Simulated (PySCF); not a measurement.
Cards and structures have been mixed up. Pair them.

Structures:
1. `O=C(O)[C@@]12CC=C[C@@H]1C2`
2. `[H]/[C]=C/B(F)F` [radical]
3. `N#C/C=C/C#N`
4. `CCC(C)=[Se]`
5. `C[SiH2]C#[C][GeH3]`
6. `COC(=O)C(F)=C(F)F`

Card P (geometry PBE0-D3(BJ)/def2-SVP):
- Rotational constants A, B, C: 46.625, 1.481, 1.436 GHz
- Static isotropic polarisability (B3LYP/def2-SVPD): 61.2 au
- Isotropic shieldings of nuclei other than C and H, by class (GIAO KT3/pcSseg-2): -58 (2 N) ppm
- HOMO energy (B3LYP/def2-SVPD): -8.73 eV
- Vertical ionisation energy (ΔSCF B3LYP/def2-SVPD): 10.99 eV

Card Q (geometry PBE0-D3(BJ)/def2-SVP):
- Rotational constants A, B, C: 3.343, 1.052, 0.804 GHz
- Static isotropic polarisability (CAM-B3LYP/def2-SVPD): 60.1 au
- HOMO energy (CAM-B3LYP/def2-SVPD): -9.38 eV
- Point group: Cs
- Isotropic shieldings of nuclei other than C and H, by class (GIAO PBE/pcSseg-2): -71 (1 O), 130 (1 O), 236 (1 F), 247 (1 F), 351 (1 F) ppm

Card R (geometry PBE0-D3(BJ)/def2-SVP):
* Rotational constants A, B, C: 10.716, 0.618, 0.595 GHz
* Static isotropic polarisability (CAM-B3LYP/def2-SVPD): 96.1 au
* Dipole moment (CAM-B3LYP/def2-SVPD): 0.70 D
* Point group: Cs
* Strongest line among the 6 lowest singlet transitions (TDDFT CAM-B3LYP/def2-SVPD): S6 at 7.75 eV (160 nm, f = 1.203)

Card S (geometry PBE0-D3(BJ)/def2-SVP):
- Rotational constants A, B, C: 5.101, 1.885, 1.513 GHz
- Static isotropic polarisability (CAM-B3LYP/def2-SVPD): 80.4 au
- Dipole moment (CAM-B3LYP/def2-SVPD): 2.95 D
- Strongest line among the 6 lowest singlet transitions (TDDFT CAM-B3LYP/def2-SVPD): S2 at 5.01 eV (248 nm, f = 0.256)
- HOMO energy (CAM-B3LYP/def2-SVPD): -7.30 eV

Card T (geometry GFN2-xTB):
- Rotational constants A, B, C: 3.282, 1.432, 1.152 GHz
- Static isotropic polarisability (wB97X-D/def2-SVPD): 81.1 au
- Isotropic shieldings of nuclei other than C and H, by class (GIAO PBE0/pcSseg-1): -98 (1 O), 140 (1 O) ppm
- Point group: C1
- Strongest line among the 8 lowest singlet transitions (TDDFT wB97X-D/def2-SVPD): S5 at 7.46 eV (166 nm, f = 0.191)
- Dipole moment (wB97X-D/def2-SVPD): 2.04 D
- HOMO energy (wB97X-D/def2-SVPD): -8.84 eV

Card U (geometry PBE0-D3(BJ)/def2-SVP):
- Rotational constants A, B, C: 9.823, 3.966, 2.826 GHz
- Dipole moment (PBE0-D3(BJ)/def2-SVP): 2.21 D
- Isotropic g value (unrestricted B3LYP/IGLO-III on B C F, pcH-1 on H, mean-field spin–orbit): 2.00219
- Largest isotropic hyperfine couplings (means over sets of like nuclei) (unrestricted B3LYP/IGLO-III on B C F, pcH-1 on H): 13C +327.8, 1H +195.4, 11B +63.0, 1H +61.0, 13C +5.3 MHz

Each SMILES stands for a single optimised conformer of the isolated species, non-relativistic unless stated; the electronic structure was computed with PySCF and density fitting. Hyperfine couplings of like nuclei are means over topologically equivalent atoms, whose single values can differ widely in one geometry; on GFN2-xTB geometries they can lie far from the values at a DFT minimum. NMR classes are plain means over equivalent atoms (diastereotopic ones count apart unless rotation or inversion swaps them), as if these changed places fast.

Task: Which card belongs to which structure?

Result: P = 3, Q = 6, R = 5, S = 4, T = 1, U = 2. What ties each card to its structure:
- 1 (card T), C7H8O2, monoisotopic mass 124.1 u, 9 heavy atoms: an asymmetric top with C = 1.152 GHz; polarisability 81.1 au for 66 electrons; dipole 2.04 D.
- 2 (card U), C2H2BF2, monoisotopic mass 75.0 u, 5 heavy atoms: an asymmetric top with C = 2.826 GHz, the highest such constant on the cards; dipole 2.21 D; an open shell with its largest isotropic coupling to 13C.
- 3 (card P), C4H2N2, monoisotopic mass 78.0 u, 6 heavy atoms: an asymmetric top with C = 1.436 GHz; polarisability 61.2 au for 40 electrons.
- 4 (card S), C4H8Se, monoisotopic mass 136.0 u, 5 heavy atoms: an asymmetric top with C = 1.513 GHz; polarisability 80.4 au for 66 electrons; dipole 2.95 D.
- 5 (card R), C3H8GeSi, monoisotopic mass 146.0 u, 5 heavy atoms: an asymmetric top with C = 0.595 GHz, the lowest such constant on the cards; polarisability 96.1 au for 72 electrons; dipole 0.70 D.
- 6 (card Q), C4H3F3O2, monoisotopic mass 140.0 u, 9 heavy atoms: an asymmetric top with C = 0.804 GHz; polarisability 60.1 au for 70 electrons.

Timing: 14 timed runs behind this (inputs of 7 to 17 atoms) took 27 s to 2.9 min of wall time each (median 52 s), on one thread of Arm Neoverse V1 or Intel Xeon Platinum 8259CL (where recorded). Among them: TDDFT B3LYP/def2-SVPD (8 atoms), 35 s; PBE0/pcSseg-1 NMR shielding (17 atoms), 40 s; KT3/pcSseg-2 NMR shielding (8 atoms), 41 s; PBE/pcSseg-2 NMR shielding (12 atoms), 91 s; TDDFT CAM-B3LYP/def2-SVPD (3 runs, 12 to 13 atoms), 62 s to 2.9 min each; TDDFT wB97X-D/def2-SVPD (17 atoms), 2.9 min. This isn't a like-for-like benchmark. Some hosts were shared with other jobs, which can slow a run.
